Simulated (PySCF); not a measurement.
What settings do to a single point of [PbI]+

The sound run of [PbI]+ (singlet) uses PySCF 2.14.0, RKS PBE0, Pb def2-SVP with ECP60, I def2-SVP with ECP28; non-relativistic Hamiltonian with scalar-relativistic core potentials where named; density fitting; no spin-orbit coupling, grid (50, 194), threshold 1e-8 Eh and 55 cycles, at the relaxed geometry:

```xyz
2

Pb    0.0000    0.0000   -0.9937
I     0.0000    0.0000    1.7029
```

There Pb1 has a Mulliken charge of 0.94 e and the dipole about the centre of mass is 3.78 D. Each run below changes one thing and starts from free metal ions and neutral atoms unless it says otherwise; with 55 cycles, smearing, a level shift and second-order steps follow where DIIS fails, and their cycles count. Energy shifts count from the sound run.

```tsv
change	outcome	cycles	energy shift (eV)	largest force component (eV/Å)	charge on Pb1 (e)	dipole about the centre of mass (D)
threshold 1e-05	converged	9	0.0000	0.00	0.94	3.77
start from a density of up to 30 smeared cycles (not counted)	converged	6	0.0000	0.00	0.94	3.78
```

Q: One further run converged with energy shift (eV) 0.0949, largest force component (eV/Å) 1.29, charge on Pb1 (e) 0.98, dipole about the centre of mass (D) 4.55. Which change was it?
A. grid (99, 590)
B. spin (2S) set to 8, limit 91 cycles
C. all coordinates × 1.05

A: C.

Q: And the other changes listed?

A: 
```csv
change,outcome,cycles,energy shift (eV),largest force component (eV/Å),charge on Pb1 (e),dipole about the centre of mass (D)
"spin (2S) set to 8, limit 91 cycles",converged,10,28.12,5.30,-0.36,8.86
"grid (99, 590)",converged,10,0.0019,0.00,0.95,3.78
```

Unsound on purpose, so not properties of the compound: spin (2S) set to 8, limit 91 cycles.

Forces carry noise of the integration grid, about 0.01 to 0.03 eV/Å.

Cost: 7 timed runs behind this (inputs of 2 atoms) took 0.7 to 3.5 s of wall time each (median 1 s), on 2 threads of AMD EPYC 9R45 (Zen 5). The hosts were shared with other jobs.
